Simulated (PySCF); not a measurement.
**How methods differ on the ionisation energy of Ds⁶⁵⁺**

Ds⁶⁵⁺ [Kr] 4d9 [4d3/2^4 4d5/2^5, M_J = 5/2] → Ds⁶⁶⁺ [Kr] 4d8 [4d3/2^4 4d5/2^4, M_J = 4], as a difference of total energies. Calculation: PySCF 2.14, in an uncontracted even-tempered set (15 s from 12 bohr⁻², ratio 2.8; 14 p from 16 bohr⁻², ratio 2.8; 9 d from 16 bohr⁻², ratio 2.8; 3 f from 67 bohr⁻², ratio 3); the two-component X2C-1e Hamiltonian. Correlated levels: [Ar] 3d10 frozen; the 86 highest virtual spinors dropped. "Screened" scales the spin-orbit matrix elements by Boettger's factors to mimic the two-electron term; Breit and QED terms are absent.

```
                    method  ionisation energy (eV)
           GHF (spin-free)                  4735.4
          GMP2 (spin-free)                  4735.9
 GHF (screened spin-orbit)                  4676.3
GMP2 (screened spin-orbit)                  4676.8
```

Breit and QED terms and the two-electron picture change are absent.

The spin-free rows relax to the high-spin LS determinant and lack the spin-orbit shift.

The labels give the starting determinants; with spin-orbit coupling the two ends relaxed to ⟨J²⟩ = 8.75, ⟨L²⟩ = 6.57, ⟨S²⟩ = 1.33 and ⟨J²⟩ = 20.00, ⟨L²⟩ = 13.97, ⟨S²⟩ = 2.22.

For comparison: 4680 ± 30 eV (theoretical estimate listed by NIST; NIST Atomic Spectra Database, ionization energies).
